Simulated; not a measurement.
These are the eigenvalues of the occupied orbitals of an atom or ion with whole-number occupations (hartree). Calculated with a radial shooting solver on a logarithmic mesh with Libxc functionals: Dirac Kohn-Sham, PBE, spin-unpolarised, spherical densities, finite nucleus; Fermi nuclear charge, rms radius of each element as measured or else 0.836 A^(1/3) + 0.57 fm.

orbital  eigenvalue
1s1/2     -6220.727
2s1/2     -1237.006
2p1/2     -1202.455
2p3/2     -894.1122
3s1/2     -327.5939
3p1/2     -310.9785
3p3/2     -237.2179
3d3/2     -211.1623
3d5/2     -197.8479
4s1/2     -91.59292
4p1/2     -83.60710
4p3/2     -62.98925
4d3/2     -50.49881
4d5/2     -47.01236
4f5/2     -30.57548
4f7/2     -29.57052
5s1/2     -23.19678
5p1/2     -19.73461
5p3/2     -14.06944
5d3/2      -9.01696
5d5/2      -8.19617
6s1/2      -4.56931
6p1/2      -3.42573
5f5/2      -2.41025
6p3/2      -2.40349
5f7/2      -2.26002
6d3/2      -1.15744

Which element is it, and in what charge state? The configuration may be excited. Open shells, if any, fill j = l - 1/2 first.

Answer. Z = 107, bohrium, charge +3: Bh3+ in [Rn] 5f14 6d4. The list shows which subshells hold electrons but not how many an open one holds; the 1s level, -6220.7 hartree, gives Z - s = 111.5 by -(Z - s)^2/2, which with screening and relativity narrows Z to a few neighbours, and the depths of the outer levels then fix element, charge and occupations together.

Time and hardware: the calculation behind this needed 0.26 s (wall time) on one thread (processor not recorded).
